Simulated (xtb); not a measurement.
CH3Cl3Si, charge -1, doublet, geometry from GFN2-xTB (a state made from the parent by changing its charge; the spin is typed, not shown lowest), atoms displaced at random by about 0.06 Å a coordinate; GFN2-xTB (xtb).

Starting point, a job that works:

The xtb input:
```
$ xtb mol.xyz --gfn 2 --chrg -1 --uhf 1 --ohess --json

# file mol.xyz
8

C     -1.92305540    -0.20797782     0.17442072
Si     0.05628874     0.23446308     0.24068698
Cl     0.97310414    -0.99856652    -1.09766167
Cl    -0.29201807     2.03735449    -1.24995262
Cl     0.50645889    -1.12738578     1.93940803
H     -2.09358082    -1.21519412     0.53695046
H     -2.53476176     0.34639779     0.93163221
H     -2.17199809    -0.12456282    -0.82972259
```

It converges to -19.34862 Eh.

Edit:
```diff
-$ xtb mol.xyz --gfn 2 --chrg -1 --uhf 1 --ohess --json
+$ xtb mol.xyz --gfn 3 --chrg -1 --uhf 1 --ohess --json
```

Task: Predict the outcome of the edited job.

Result: --gfn 3 names no method. The program accepts it and gives the same energy as the correct input, -19.34862 Eh, so here the slip does no harm.

Edit:
```diff
-$ xtb mol.xyz --gfn 2 --chrg -1 --uhf 1 --ohess --json
+$ xtb mol.xyz --gfn 2 --chrg -1 --uhf 1 --hess --json
```

Task: What happens when this is run?

Result: --hess was run on a geometry that wasn't optimised. The run ends without an error, but with the wrong result: -19.33690 Eh against -19.34862 Eh for the correct input (7.36 kcal/mol). Signs: gap 3.20 eV in place of 3.25 eV; gradient norm 0.083 Eh/bohr in place of 0.001 Eh/bohr.

Edit:
```diff
-$ xtb mol.xyz --gfn 2 --chrg -1 --uhf 1 --ohess --json
+$ xtb mol.xyz --gfn 2 --chrg -1 --uhf 1 --ohess --charge=0 --json
```

Task: What happens when this is run?

Result: An option is misspelt. The program ignores the option; the run is otherwise unchanged.
